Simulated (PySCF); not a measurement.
Br₂Mg, singlet, at a GFN2-xTB geometry (such geometries of metal compounds can be far from the true shape); CASSCF(4,5)/6-31G (PySCF).

This input is right and runs as meant.

PySCF was given this input:
```python
from pyscf import gto, scf, mcscf
import numpy

mol = gto.Mole()
mol.atom = '''
    Mg    0.71270673    0.02657021   -0.06912814
    Br   -0.31720719    1.71987554   -1.33607982
    Br    0.07285059   -1.72898533    1.35978090
'''
mol.basis = '6-31g'
mol.verbose = 3
mol.build()

mf = scf.RHF(mol)
mf.kernel()
mc = mcscf.CASSCF(mf, 5, 4)
mc.fix_spin_(ss=0.0)
mc.kernel()
occ = numpy.linalg.eigvalsh(mc.fcisolver.make_rdm1(mc.ci, mc.ncas, mc.nelecas))[::-1]
ss = mc.fcisolver.spin_square(mc.ci, mc.ncas, mc.nelecas)[0]
print('natural occupations', occ.round(4), ' <S^2>', round(ss, 4))
```

It converges to -5343.85347 Eh.

Edit:
```diff
 mf.kernel()
-mc = mcscf.CASSCF(mf, 5, 4)
+mc = mcscf.CASSCF(mf, 68, 4)
 mc.fix_spin_(ss=0.0)
```

### Question
What happens when this is run?

### Answer
The active space reaches past the basis. The run stops with an error: `AssertionError`.

Edit:
```diff
 mf.kernel()
-mc = mcscf.CASSCF(mf, 5, 4)
+mc = mcscf.CASSCF(mf, 4, 5)
 mc.fix_spin_(ss=0.0)
```

### Question
Predict the outcome of the edited job.

### Answer
The numbers of orbitals and electrons are swapped; PySCF takes orbitals first. The run stops with an error: `AssertionError`.
